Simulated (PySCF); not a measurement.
Work out the structure from these simulated measurements.

Elements present: C, H, N and Si. Monoisotopic mass: 188.0078 u.

| Quantity | Value |
| --- | --- |
| 13C NMR | chemical shifts (computed TMS as zero) by class: 175.2 (1 C), 102.4 (1 C), 89.8 (1 C) ppm [GIAO PBE0/pcSseg-1] |
| 1H NMR | chemical shifts (computed TMS as zero) by class: 8.87 (1 H), 8.71 (1 H), 5.35 (2 H), 5.34 (2 H), 5.03 (2 H), 3.40 (3 H), 1.94 (1 H) ppm [GIAO PBE0/pcSseg-1] |
| Dipole | 2.26 D [PBE0/pcSseg-1] |
| Rotational structure | rotational constants A, B, C: 0.952, 0.619, 0.535 GHz [GFN2-xTB] |
| NMR, other nuclei | isotropic shieldings of nuclei other than C and H, by class: -149 (1 N), 259 (1 N), 381 (1 Si), 388 (1 Si), 404 (1 Si), 462 (1 Si) ppm [GIAO PBE0/pcSseg-1] |

Gas-phase values; electronic properties from PySCF, density fitting. Levels stand in brackets. The structure is a single GFN2-xTB conformer in the gas phase; no vibrational or solvent corrections. NMR classes are plain means over equivalent atoms (diastereotopic ones count apart unless rotation or inversion swaps them), as if these changed places fast.

**Question.** Which formula fits the mass and the elements?

**Answer.** C3H12N2Si4 (calculated 188.0078). No other formula that holds each of these elements comes within 0.0003 u with a fitting electron parity and a possible valence count.

**Question.** Propose a structure and show how it fits.

**Answer.** Numbering: `[CH:1]#[C:2][SiH2:3][N:4]([SiH2:5][SiH3:6])[SiH2:7][N:8]=[CH2:9]`. Its formula, C3H12N2Si4, gives 3 degrees of unsaturation: 0 rings and 3 π bonds in the structure found. 3 carbons fall into 3 classes; from least to most shielded: C=N carbon [C9] (175.2 ppm), terminal alkyne carbon [C1] (102.4 ppm), alkyne carbon [C2] (89.8 ppm). Hydrogen classes from least to most shielded: 1 H on a C=N carbon, C9 (8.87 ppm), 1 H on a C=N carbon, C9 (8.71 ppm), 2 H on an SiH2 silicon, Si7 (5.35 ppm), 2 H on an SiH2 silicon, Si5 (5.34 ppm), 2 H on an SiH2 silicon, Si3 (5.03 ppm), 3 H on an SiH3 silicon, Si6 (3.40 ppm), 1 H on a terminal alkyne carbon, C1 (1.94 ppm). The other shieldings belong to: -149 ppm, C=N nitrogen [N8]; 259 ppm, nitrogen bridging silicon atoms [N4]; 381 ppm, SiH2 silicon [Si7]; 388 ppm, SiH2 silicon [Si5]; 404 ppm, SiH2 silicon [Si3]; 462 ppm, SiH3 silicon [Si6]. The optimised geometry has point group C1 and is an asymmetric top. Structure: `C#C[SiH2]N([SiH2][SiH3])[SiH2]N=C`. The assignments are read from this structure; whether some other isomer fits the data as well wasn't checked.

Shape of the structure used: `[CH:1]#[C:2][SiH2:3][N:4]([SiH2:5][SiH3:6])[SiH2:7][N:8]=[CH2:9]`: C2–Si3–N4–Si5 109°, Si3–N4–Si5–Si6 -104°, Si3–N4–Si7–N8 154°, N4–Si7–N8–C9 -137°.

The PBE0/pcSseg-1 NMR shielding run behind this (21 atoms in its input) took 1.9 min (wall time) on one thread of Arm Neoverse N1, with a peak memory of 1 GiB. The host was shared, so the time is rough.
